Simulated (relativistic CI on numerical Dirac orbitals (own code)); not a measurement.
Computed by Dirac-Coulomb-Breit CI, KLI orbitals optimised for each configuration, QED by a radiative potential, unscaled Slater integrals (own radial code, finite nucleus).

CI space (outside the closed core [Ar] 3d10): 4s²4p⁶4d¹⁰4f¹², 4s²4p⁶4d⁹4f¹³, 4s²4p⁶4d¹⁰4f¹¹5s, 4s²4p⁶4d⁸4f¹⁴, 4s²4p⁶4d¹⁰4f¹⁰5s², 4s²4p⁶4d¹⁰4f¹¹5p, 4s²4p⁵4d¹⁰4f¹³, 4s²4p⁶4d¹⁰4f¹⁰5s5p, 4s²4p⁶4d¹⁰4f¹¹5d, 4s²4p⁶4d¹⁰4f¹⁰5p², 4s²4p⁶4d¹⁰4f¹⁰5s5d, 4s²4p⁶4d⁹4f¹²5s, 4s²4p⁶4d⁹4f¹¹5s², 4s4p⁶4d¹⁰4f¹³, 4s²4p⁴4d¹⁰4f¹⁴, 4s²4p⁶4d¹⁰4f¹¹5f, 4s²4p⁶4d⁸4f¹³5s, 4s²4p⁶4d⁹4f¹²5p, 4s²4p⁶4d¹⁰4f¹¹6s, 4s²4p⁵4d⁹4f¹⁴, 4s²4p⁶4d¹⁰4f¹¹5g, 4s²4p⁶4d¹⁰4f¹¹6p, 4s²4p⁶4d⁸4f¹³5d, 4s²4p⁶4d¹⁰4f¹¹6d, 4s²4p⁵4d¹⁰4f¹²5s, 4p⁶4d¹⁰4f¹⁴, 4s²4p⁶4d¹⁰4f¹¹7s, 4s4p⁶4d⁹4f¹⁴, 4s²4p⁴4d¹⁰4f¹³5s, 4s4p⁶4d¹⁰4f¹²5s, 4s4p⁵4d¹⁰4f¹⁴, 4s4p⁵4d¹⁰4f¹³5s, 4p⁶4d¹⁰4f¹³5s, 4s4p⁶4d¹⁰4f¹²6s. Levels of other configurations are missing.

At this charge energies of transitions that change n are usually good to better than 1 %, and those within a shell (Δn = 0) to a few per cent. Terms inside the open d or f shell come out 10 to 20 % too wide with unscaled integrals.

Outline of the computed level scheme of Cf XLI. Lowest level of each configuration: 4s²4p⁶4d¹⁰4f¹² ³H6 at 0.000 eV; 4s²4p⁶4d¹⁰4f¹¹5s ⁵I°8 at 268.122 eV.

Some strong electric-dipole decays among the lowest 45 levels: 4s²4p⁶4d¹⁰4f¹¹5s ³D°1 → 4s²4p⁶4d¹⁰4f¹² ¹D2 (2.1e+07 s⁻¹); 4s²4p⁶4d¹⁰4f¹¹5s ³P°2 → 4s²4p⁶4d¹⁰4f¹² ¹D2 (1.4e+07 s⁻¹); 4s²4p⁶4d¹⁰4f¹¹5s ³F°3 → 4s²4p⁶4d¹⁰4f¹² ¹D2 (1.2e+07 s⁻¹); 4s²4p⁶4d¹⁰4f¹¹5s ³D°1 → 4s²4p⁶4d¹⁰4f¹² ³P0 (1.2e+07 s⁻¹); 4s²4p⁶4d¹⁰4f¹¹5s ³I°6 → 4s²4p⁶4d¹⁰4f¹² ³H5 (6.7e+06 s⁻¹); 4s²4p⁶4d¹⁰4f¹¹5s ³D°3 → 4s²4p⁶4d¹⁰4f¹² ³F4 (6.1e+06 s⁻¹); 4s²4p⁶4d¹⁰4f¹¹5s ³H°6 → 4s²4p⁶4d¹⁰4f¹² ³H6 (6.0e+06 s⁻¹); 4s²4p⁶4d¹⁰4f¹¹5s ¹H°5 → 4s²4p⁶4d¹⁰4f¹² ³F4 (5.4e+06 s⁻¹).

LS names give the leading component of a level, which can be under half, so a name can repeat, a term be missing and a line seem to break the LS rules.

Run time: the run behind this took 29 s of wall time on one thread (processor not recorded).
